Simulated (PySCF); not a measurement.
Structure from NMR data

An unknown has the formula C$_{7}$H$_{10}$OSi. Its calculated NMR data are:

1H NMR (500 MHz, computed): δ 6.43 (d, 1H), 5.77 (m, 1H), 5.34 (m, 1H), 5.16 (m, 1H), 4.86 (m, 1H), 4.37 (d, 2H), 2.91 (t, 1H), 2.45 (m, 2H).

13C{1H} NMR (computed): δ 151.1 (CH), 149.1 (CH), 121.7 (CH2), 113.1 (CH), 110.4 (CH), 83.9 (C), 31.9 (CH2).

Computational details: HF/pcSseg-1 with gauge-including orbitals, PBE0-D3(BJ)/def2-SVP structure, in PySCF 2.14.0 with density-fitted response routines (non-relativistic, in vacuum, equivalent nuclei averaged, one conformer).

δ = σ(ref) − σ, references computed at the same level: TMS for 1H (σref 31.69), 13C (σref 190.85).

Question: Which of these isomers gave the spectra?
A. C#C[SiH2]O/C=C/CC=C
B. C#C[C@@H]1C[Si@@H]1/C=C\OC
C. C=C1C=C/C1=C(/C)O[SiH3]
D. C[SiH2]Oc1ccccc1

Answer: A. 

- The formula gives 4 degrees of unsaturation (no ring in the answer).
- 7 carbon signals for 7 carbons: no two carbons are equivalent.
- Carbon types of the structure: 1 × C, 4 × CH, 2 × CH2, leaving 2 H on heteroatoms.
- δC 151.1: alkene carbon bearing oxygen; an sp2 carbon further deshielded by the attached heteroatom.
- δC 149.1: alkene CH; the olefinic region.
- δC 121.7: terminal =CH2 carbon; an sp2 carbon of a C=C bond.
- δC 113.1: β carbon of an enol-ether or enamine type C=C; the O or N lone pair pushes π density onto this β carbon and shields it.
- δC 83.9: alkyne carbon; the triple bond shields along its axis, which puts it between sp3 and sp2 carbons.

The others: C=C1C=C/C1=C(/C)O[SiH3] would give 6 signals for carbon-bound and other non-exchanging H, not 8; C#C[C@@H]1C[Si@@H]1/C=C\OC has carbons computed at 173.7, 92.4, 90.5, 72.3, 53.6, 0.5, -11.8, with a different DEPT pattern; C[SiH2]Oc1ccccc1 would give 5 carbon signals, not 7.

Shifts are as computed. Against solution values, carbons near 30 ppm lie about -0 ppm off and those near 130 ppm about +7 ppm. Of 1211 compounds with measured shifts, 218 miss one by over three times the rms of a fit or turn the order of signals round; such compounds aren't used in these exercises. Multiplicities follow the n + 1 count of equivalent neighbours, as no J values were calculated; m marks all less simple cases, F and P coupling included.

Cost: 4 timed runs behind this (HF/pcSseg-1 NMR shielding; inputs of 19 atoms) took 31 to 41 s of wall time each, on one thread of various AMD EPYC, Arm Neoverse and Intel Xeon processors. The hosts were shared, so the times are rough.
